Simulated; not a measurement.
`C=C[Si](N)(O)Cl` + `CN[SiH3]` → `C=CN(C)[SiH3]` + `N[SiH](O)Cl`  (substitution at a C–Si bond)

Isolated molecules relaxed with PBE0-D4/def2-TZVP; ΔE leaves out vibrations. CBS: MP2 limit from def2 TZ/QZ plus the TZ coupled-cluster correction, frozen cores. DFT in def2-TZVPP. One conformer a species, not always the lowest.

```tsv
level	ΔE (kJ/mol)
r2SCAN	19.2
PBE0	19.8
```

What does CCSD(T)/CBS give? (Best estimate.)

The calculation gave: +26.7 kJ/mol. The listed levels differ from it by -7.5, -6.9 kJ/mol.

Largest T1 diagnostic among the species: 0.012.

In def2-TZVPP, CCSD(T) changes the Hartree–Fock value by −4.7 kJ/mol (the triples alone add −1.7 kJ/mol) and MP2 changes it by −8.3 kJ/mol. From PBE to PBE0 (25 % exact exchange), in def2-TZVPP and without D4, ΔE moves by +3.1 kJ/mol.

CCSD(T)/CBS has its own doubt, a few kJ/mol and more with outer-core shells, so smaller differences from it don't rank the levels.

Wall times of runs on species here: PBE0-D4/def2-TZVP vibrational analysis (3 runs), 2.2 to 3.8 min each. They ran on 2 to 4 threads of Intel Xeon Platinum 8259CL (where recorded). Some shared hosts; development build.
